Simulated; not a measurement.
Results at the PBE0-D4/def2-TZVP geometry: size of the dipole moment (ωB97M-V/def2-TZVPP) 1.97 D; HOMO energy (B3LYP/def2-TZVPP) -6.75 eV; HOMO–LUMO gap (PBE/def2-TZVPP) 2.29 eV.

Each molecule was computed in one conformer, which needn't be the lowest.

Problem. Which molecule gave them?
A. `O[SiH](F)C[SiH3]`
B. `Cl[CH2][Al]1[CH]=[CH]1`
C. `CN1[BH][GeH2][CH2]1`
D. `[BH2][GeH2][C](C)=N`

Solution. D. The others give `Cl[CH2][Al]1[CH]=[CH]1`: 2.06, -6.25, 3.57; `O[SiH](F)C[SiH3]`: 2.29, -8.53, 6.92; `CN1[BH][GeH2][CH2]1`: 1.82, -6.98, 4.77.

B3LYP here is the variant with VWN-RPA as its local correlation; programs differ in this.

Wall-clock time of a run on species here: PBE0-D4/def2-TZVP vibrational analysis, 3.5 min. It ran on 2 threads of Arm Neoverse V2. Shared host; development build.
